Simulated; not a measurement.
The bismuth ion Bi3+, 80 electrons, occupied as [Xe] 4f14 5d10 6s1.5 5f0.5 (fractional occupations, a model configuration). Method: scalar-relativistic Kohn-Sham, PBE, spin-unpolarised, spherical densities, finite nucleus; Fermi nuclear charge, rms radius 5.5211 fm; computed with a radial shooting solver on a logarithmic mesh with Libxc functionals.

Local quantities along the radius. ELF = 1/(1 + alpha^2) is the electron localisation function; alpha = (tau - tau_W)/tau_unif compares the Pauli kinetic energy density with that of the uniform gas. tau is taken from the large components.

```
   r/bohr * ELF (the largest magnitude, 1, reaches the edge; | marks zero)
0.0006067 |                                                      *
0.0008288 |                                                      *
 0.001141 |                                                      *
 0.001559 |                                                      *
  0.00213 |                                                      *
 0.002934 |                                                      *
 0.004008 |                                                      *
 0.005475 |                                                      *
  0.00754 |                                                     *
   0.0103 |                                                  *
  0.01407 |                                     *
  0.01938 |                    *
  0.02648 |                    *
  0.03617 |                                  *
  0.04981 |                                        *
  0.06805 |                           *
  0.09297 |                   *
    0.128 |                                   *
   0.1749 |                                 *
   0.2389 |               *
   0.3291 |                                   *
   0.4496 |                                   *
   0.6142 |                 *
   0.8458 |                               *
    1.155 |                                   *
    1.579 |                      *
    2.174 |           *
     2.97 | *
    4.057 *
    5.587 *
    7.633 *
    10.43 *
```

On this mesh the ELF has minima near r = 0.023, 0.093, 0.24, 0.61 bohr, which separate the shells, and maxima near 0.050 (0.74), 0.15 (0.71), 0.38 (0.72), 0.98 (0.67).

The calculation behind this took 0.21 s of wall time on one thread of Arm Neoverse N1. The host was shared with other jobs, which can slow a run.
